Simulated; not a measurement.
`[CH3][Al]([OH])[AlH2]` + `CF` → `[CH3][Al]([OH])[CH2]F` + `[AlH3]`  (formal exchange of groups at the Al–Al bond)

Computed with an electronic-structure code on PBE0-D4/def2-TZVP structures; ΔE is electronic, products minus reactants. CBS: MP2 limit from def2 TZ/QZ plus the TZ coupled-cluster correction, frozen cores. This one scheme is used for every species. DFT in def2-TZVPP. B3LYP here is the variant with VWN-RPA as its local correlation; programs differ in this. One conformer a species, not always the lowest.

`[CH3][Al]([OH])[AlH2]`:

```xyz
10

C     0.766    1.720   -0.196
Al   -0.296    0.091   -0.353
O    -1.480    0.128   -1.583
Al   -0.023   -2.031    1.131
H     0.456    2.471   -0.926
H     0.676    2.159    0.804
H     1.831    1.516   -0.350
H    -2.073   -0.597   -1.771
H    -0.858   -2.252    2.475
H     0.999   -3.204    0.769
```

`CF`:

Cartesian coordinates in Å:
```
C -0.028 -0.023 -0.049
F 0.607 0.492 1.058
H -0.852 -0.663 0.276
H 0.688 -0.607 -0.632
H -0.415 0.801 -0.654
```

`[CH3][Al]([OH])[CH2]F`:

```xyz
11

C     1.492   -0.123    1.088
Al   -0.299   -0.066    0.350
O    -1.621   -0.253    1.403
C    -0.669    0.211   -1.581
F     0.538    0.345   -2.285
H     2.160   -0.722    0.462
H     1.924    0.882    1.132
H     1.501   -0.534    2.100
H    -2.539   -0.228    1.143
H    -1.266    1.111   -1.778
H    -1.222   -0.623   -2.034
```

`[AlH3]`:

Z-matrix (Å, degrees):
```
Al
H 1 1.586
H 1 1.586 2 120.0
H 1 1.586 2 120.0 3 -179.9
```

(1) Is it downhill or uphill in electronic energy at CCSD(T)/CBS, and by how much? (Estimate.)

(2) What do these levels give: B3LYP-D4, ωB97M-V, B2PLYP, PBE0, B3LYP, HF/def2-TZVPP, SCS-MP2/def2-TZVPP, CCSD/def2-TZVPP, CCSD(T)/def2-TZVPP, SCS-MP2/def2-QZVPP, MP2/CBS(def2), CCSD/CBS(def2)? (Estimate.)

Largest T1 diagnostic among the species: 0.012.

Answers

(1) The program gave: Uphill: ΔE = +0.25 eV.

(2) The calculation gave: B3LYP-D4 0.19, ωB97M-V 0.10, B2PLYP 0.21, PBE0 0.34, B3LYP 0.22, HF/def2-TZVPP 0.26, SCS-MP2/def2-TZVPP 0.21, CCSD/def2-TZVPP 0.27, CCSD(T)/def2-TZVPP 0.27, SCS-MP2/def2-QZVPP 0.20, MP2/CBS(def2) 0.18, CCSD/CBS(def2) 0.25 eV.

Wall-clock times of runs on species here (4 to 11 atoms): PBE0-D4/def2-TZVPP single point (4 runs), 0.35 to 3.9 s each on 2 to 4 threads; B97M-V/def2-TZVPP single point (3 runs), 1 to 13 s each on 2 threads; wB97M-V/def2-TZVPP single point (4 runs), 1.4 to 16 s each on 2 to 4 threads; CCSD(T)/def2-QZVPP single point (2 runs), 4.9 to 16 s each on 2 threads; MP2/def2-QZVPP single point (2 runs), 19 to 26 s each on 2 to 4 threads; PBE0-D4/def2-TZVP relaxation (4 runs), 1.1 s to 3.6 min each on 2 to 4 threads. They ran on Arm Neoverse V1 or Intel Xeon Platinum 8259CL (where recorded). Some hosts were shared with other jobs. The program was a development build.
